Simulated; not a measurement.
Saddle point of CH₆AlClN₂, closed shell (CH₆AlClN₂ ([CH3][NH][Al]([NH2])[Cl]) → AlNHCl ([NH][Al][Cl]) + CH₅N ([CH3][NH2]) (still joined by a long Al–N bond); bonds formed: N2–H5; bonds broken: N4–H5; bonds weakened to dative contacts: Al1–N2), PBE0-D4/def2-TZVP structure:

```xyz
11
angstrom
Al -0.6101 1.1775 0.7387
N -0.3858 -0.5172 -0.1337
C 0.8430 -1.2985 -0.0350
N -0.4950 1.8263 -0.8243
H -0.3814 0.3876 -0.9581
Cl -0.8028 1.3299 2.8133
H -1.1943 -1.1189 -0.2291
H 0.9226 -2.0204 -0.8515
H 1.6986 -0.6235 -0.1052
H 0.9111 -1.8375 0.9137
H -0.5059 2.6948 -1.3288
```

Energies are electronic, without zero-point energy. Barriers and step energies count from the start structure reached by relaxing down the imaginary mode; all methods use the PBE0-D4 structures, on which another method's saddle can fall below an end. Program: an electronic-structure code. Basis: def2-TZVPP, with def2-QZVPP for the basis limit. Cores are frozen in the correlated methods. B3LYP uses VWN-RPA correlation. Extrapolation: Hartree–Fock as exp(−7.88 √X), correlation as X^−2.97.

```tsv
method	barrier (kJ/mol)	step energy (kJ/mol)
SPW92	?	189.0
PBE-D4	210.4	189.1
BLYP-D4	222.5	191.1
r2SCAN-D4	229.7	204.3
B97M-V	246.4	209.4
PBE0-D4	233.2	208.7
B3LYP-D4	?	207.7
r2SCAN0-D4	244.7	217.4
BHLYP-D4	266.0	227.9
CAM-B3LYP-D4	248.4	218.5
wB97X-V	250.1	219.1
wB97M-V	245.2	212.7
B2PLYP	?	205.9
PBE-QIDH	243.5	214.7
RPA on PBE	237.6	197.8
HF	307.9	251.8
MP2	235.7	203.6
CCSD	255.8	216.5
CCSD(T)	242.7	205.8
```

Task: Fill in the withheld barriers. (An estimate is asked for; the value comes from the calculation.)

Result: The calculation gives: SPW92 193.3; B3LYP-D4 240.2; B2PLYP 240.3 kJ/mol. Each is the energy of the saddle less that of the start structure, by the same method.

For comparison, the barrier by CCSD(T) at an estimated basis limit (MP2 extrapolated from triple and quadruple zeta, plus CCSD(T) − MP2 in triple zeta) is 243.1 kJ/mol.

No T1 diagnostic of these runs exceeds 0.017.

Labels in which every atom is bracketed show which atoms are joined, not bond orders.

For scale, one of the runs: CCSD(T)/def2-TZVPP, 261 basis functions, launched by `dft run in.yaml --threads 8 --pin off --events-out ev --progress --plain --max-ram 19148MiB`. Time: 55 s of wall clock on 8 CPU threads of an Intel Xeon Platinum 8259CL; the host was shared. Peak host memory: 6.1 GiB.
